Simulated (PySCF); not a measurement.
Order these species by their calculated properties.

Each SMILES stands for a single optimised conformer of the isolated species, non-relativistic unless stated. Electronic properties by PySCF.

The conformers computed, where there is a choice (atom-mapped SMILES and torsion angles):
- `[CH3:1][S:2][CH2:3]/[P:4]=[C:5](\[CH3:6])[F:7]`: C1–S2–C3–P4 -53°, S2–C3–P4–C5 -69°
- `[SiH3:1][SiH2:2][PH2:3]`: H–P3–Si2–Si1 -165°, H–P3–Si2–Si1 -71°
- `[O:1]=[N+:2]([O-:3])[c:4]1[cH:5][cH:6][cH:7][cH:8][c:9]1[Br:10]`: O1–N2–C4–C5 -143°
- `[CH3:1][CH2:2][AlH:3][CH:4]1[CH2:5][CH2:6]1`: C1–C2–Al3–C4 -164°, C2–Al3–C4–C5 -142°
- `[O:1]=[N+:2]([O-:3])[c:4]1[cH:5][cH:6][cH:7][c:8]([Br:9])[cH:10]1`: O1–N2–C4–C5 0°

The conformers of `C=[P@]1(P)CC=C(C)C1` and `[AlH2][CH]1CCCC1` aren't listed.

(1) Rank by vertical ionisation energy, lowest first (ΔSCF CAM-B3LYP/def2-SVPD at PBE0-D3(BJ)/def2-SVP geometries).
A. `C=[P@]1(P)CC=C(C)C1`
B. `CSC/P=C(\C)F`
C. `[SiH3][SiH2]P`
D. `[AlH2][CH]1CCCC1`

(2) Give the two extremes of that set in kJ/mol.

(3) Rank by HOMO–LUMO gap, lowest first (CAM-B3LYP/def2-SVPD at PBE0-D3(BJ)/def2-SVP geometries).
A. `[AlH2][CH]1CCCC1`
B. `O=[N+]([O-])c1ccccc1Br`
C. `C[CH2][AlH][CH]1CC1`
D. `[SiH3][SiH2]P`
E. `CSC/P=C(\C)F`

(4) Rank by lowest singlet excitation, lowest first (TDDFT CAM-B3LYP/def2-SVPD at PBE0-D3(BJ)/def2-SVP geometries).
A. `O=[N+]([O-])c1ccccc1Br`
B. `C[CH2][AlH][CH]1CC1`
C. `[SiH3][SiH2]P`
D. `[AlH2][CH]1CCCC1`

(5) Give the two extremes of that set as wavelengths.

(6) Rank by static isotropic polarisability, lowest first (CAM-B3LYP/def2-SVPD at PBE0-D3(BJ)/def2-SVP geometries).
A. `O=[N+]([O-])C1=CC=CC=C1Br`
B. `[SiH3][SiH2]P`
C. `C=[P@]1(P)CC=C(C)C1`
D. `CSC/P=C(\C)F`
E. `[AlH2][CH]1CCCC1`

(7) Rank by dipole moment, highest first (CAM-B3LYP/def2-SVPD at PBE0-D3(BJ)/def2-SVP geometries).
A. `O=[N+]([O-])C1=CC=CC=C1Br`
B. `[AlH]([CH2]C)[CH]1CC1`
C. `CSC/P=C(\C)F`
D. `[SiH3][SiH2]P`

(8) Rank by smallest rotational constant, lowest first (PBE0-D3(BJ)/def2-SVP).
A. `CSC/P=C(\C)F`
B. `[SiH3][SiH2]P`
C. `C#CC1=CS[CH+]S1`
D. `P([SiH3])[SiH3]`
E. `O=[N+]([O-])c1cccc(Br)c1`
F. `O=[N+]([O-])C1=CC=CC=C1Br`

Answers

(1) A (6.73 eV), B (8.51 eV), D (9.13 eV), C (9.70 eV).

(2) `C=[P@]1(P)CC=C(C)C1`: 649 kJ/mol; `[SiH3][SiH2]P`: 936 kJ/mol.

(3) E (7.24 eV), B (7.38 eV), A (8.03 eV), C (8.60 eV), D (9.63 eV).

(4) A (4.02 eV), D (4.57 eV), B (5.12 eV), C (6.37 eV).

(5) `O=[N+]([O-])c1ccccc1Br`: 309 nm; `[SiH3][SiH2]P`: 195 nm.

(6) E (85.1 au), B (89.0 au), D (98.3 au), A (106.1 au), C (125.5 au).

(7) A (4.90 D), C (1.24 D), B (0.85 D), D (0.68 D).

(8) E (0.395 GHz), F (0.545 GHz), A (0.915 GHz), C (1.058 GHz), B (1.822 GHz), D (2.079 GHz).

Wall times: PBE0-D3(BJ)/def2-SVP geometry optimisation (6 runs, 10 to 15 atoms), 17 s to 4.8 min each; TDDFT CAM-B3LYP/def2-SVPD (6 runs, 10 to 20 atoms), 29 s to 8.6 min each. They ran on one thread of various Arm Neoverse and Intel Xeon processors (where recorded). The times give a sense of scale, and aren't a controlled comparison. Some hosts were shared with other jobs.
